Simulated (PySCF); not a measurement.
## SiGe3H10O3

The system: SiGe3H10O3, a molecule; neutral, singlet. The structure, one conformer, was relaxed in the gas phase by PBE0-D3(BJ)/def2-SVP. No frequency run checks that it is a minimum.

SMILES: O[Si]([GeH3])([O][GeH3])[O][GeH3]

Coordinates in Å:
```
Si1    -0.559   -0.473    0.024
Ge2    -0.059   -2.504   -1.076
O3      0.443    0.736   -0.511
Ge4     0.204    1.978   -1.772
O5     -0.341   -0.587    1.654
Ge6     0.909    0.165    2.690
O7     -2.142   -0.100   -0.315
H8      1.394   -2.922   -0.775
H9     -0.989   -3.642   -0.617
H10    -0.197   -2.353   -2.604
H11    -0.793    3.025   -1.244
H12     1.589    2.597   -2.000
H13    -0.326    1.299   -3.046
H14     0.690   -0.451    4.079
H15     0.681    1.686    2.718
H16     2.299   -0.182    2.133
H17    -2.602    0.426    0.348
```

Shieldings: GIAO PBE0/pcSseg-1. Shifts are against computed references at the same level: H TMS (σ 31.27 ppm), Si TMS (σ 352.0 ppm). Core levels by delta-SCF with SCAN, pcX-2 on the ionised atom and pcseg-1 elsewhere, spin-free X2C (2p3/2 is the spin-free 2p value less a third of a first-order spin-orbit splitting); from the vacuum level, for chosen atoms.

**Question.** Give the shieldings and core levels atom by atom.

**Answer.** 
```json
{"atoms": "Si1", "bonded to": "1 Ge + 3 O", "σ (ppm)": "378.4", "δ (ppm)": "-26.4", "core level (eV)": "2p3/2 107.46"}
{"atoms": "Ge2", "bonded to": "1 Si + 3 H", "σ (ppm)": "1703.7", "δ (ppm)": "-", "core level (eV)": "-"}
{"atoms": "O3", "bonded to": "1 Ge + 1 Si", "σ (ppm)": "266.8", "δ (ppm)": "-", "core level (eV)": "1s 537.21"}
{"atoms": "Ge4", "bonded to": "1 O + 3 H", "σ (ppm)": "1422.6", "δ (ppm)": "-", "core level (eV)": "-"}
{"atoms": "O5", "bonded to": "1 Ge + 1 Si", "σ (ppm)": "275.4", "δ (ppm)": "-", "core level (eV)": "1s 537.23"}
{"atoms": "Ge6", "bonded to": "1 O + 3 H", "σ (ppm)": "1420.3", "δ (ppm)": "-", "core level (eV)": "-"}
{"atoms": "O7", "bonded to": "1 Si + 1 H", "σ (ppm)": "253.6", "δ (ppm)": "-", "core level (eV)": "1s 538.33"}
{"atoms": "H8 H9 H10", "bonded to": "1 Ge", "σ (ppm)": "27.98", "δ (ppm)": "3.29", "core level (eV)": "-"}
{"atoms": "H11 H12 H13", "bonded to": "1 Ge", "σ (ppm)": "26.13", "δ (ppm)": "5.14", "core level (eV)": "-"}
{"atoms": "H14 H15 H16", "bonded to": "1 Ge", "σ (ppm)": "26.16", "δ (ppm)": "5.11", "core level (eV)": "-"}
{"atoms": "H17", "bonded to": "1 O", "σ (ppm)": "29.28", "δ (ppm)": "1.99", "core level (eV)": "-"}
```

Values are those of this one static structure, with the three H of a rotating XH3 group averaged; atoms that internal rotation interchanges would show their mean in an NMR spectrum.

**Question.** Which of O3, O5, O7 holds its core electrons tightest, and by how much against the loosest?

**Answer.** O7 (bonded to 1 Si + 1 H), by 1.12 eV over O3 (bonded to 1 Ge + 1 Si).

**Question.** By CAM-B3LYP/def2-SVPD (TDDFT singlets, Tamm-Dancoff triplets, ionisation by delta-SCF), where does absorption start, and what does vertical ionisation take?

**Answer.** The lowest singlet lies at 6.83 eV (f 0.123), the lowest triplet at 6.48 eV; vertical ionisation takes 9.71 eV.

Shieldings and excitations lack spin-orbit coupling, which matters at and next to atoms heavier than Zn.

The 3 runs behind this took 17 min in all, one thread each of Arm Neoverse N1 on a shared host, launched as `OMP_NUM_THREADS=1 python cluster_run.py task.json out`.
